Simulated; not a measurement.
All-electron atom: Bh in [Rn] 5f14 6d5 7s2. All-electron calculation, Dirac Kohn-Sham, PBEsol, spin-unpolarised, spherical densities, finite nucleus; open shells fill j = l - 1/2 first; Fermi nuclear charge, rms radius 5.97 fm (estimated from 0.836 A^(1/3) + 0.57 fm). Program: a radial shooting solver on a logarithmic mesh with Libxc functionals.

Spin-orbit splittings of the eigenvalues, e(l+1/2) - e(l-1/2), with zeta = 2 splitting/(2l+1) and mean radii in bohr:

\begin{tabular}{lrrrrr}
shell & occ. & splitting (eV) & zeta (eV) & <r> j=l-1/2 & <r> j=l+1/2 \\ \hline
2p & 6 & 8386 & 5591 & 0.03455 & 0.04706 \\
3p & 6 & 2006 & 1337 & 0.1074 & 0.1297 \\
3d & 10 & 362.2 & 144.9 & 0.1108 & 0.1171 \\
4p & 6 & 560.8 & 373.9 & 0.2446 & 0.2860 \\
4d & 10 & 94.84 & 37.94 & 0.2781 & 0.2894 \\
4f & 14 & 27.34 & 7.812 & 0.2696 & 0.2749 \\
5p & 6 & 154.5 & 103.0 & 0.5078 & 0.5920 \\
5d & 10 & 22.37 & 8.948 & 0.6345 & 0.6614 \\
5f & 14 & 4.083 & 1.167 & 0.8225 & 0.8451 \\
6p & 6 & 27.58 & 18.38 & 1.148 & 1.408 \\
6d & 5 & 1.592 & 0.6367 & 2.125 & 2.350 \\
\end{tabular}

The run behind this took 0.32 s of wall time on one thread (processor not recorded).
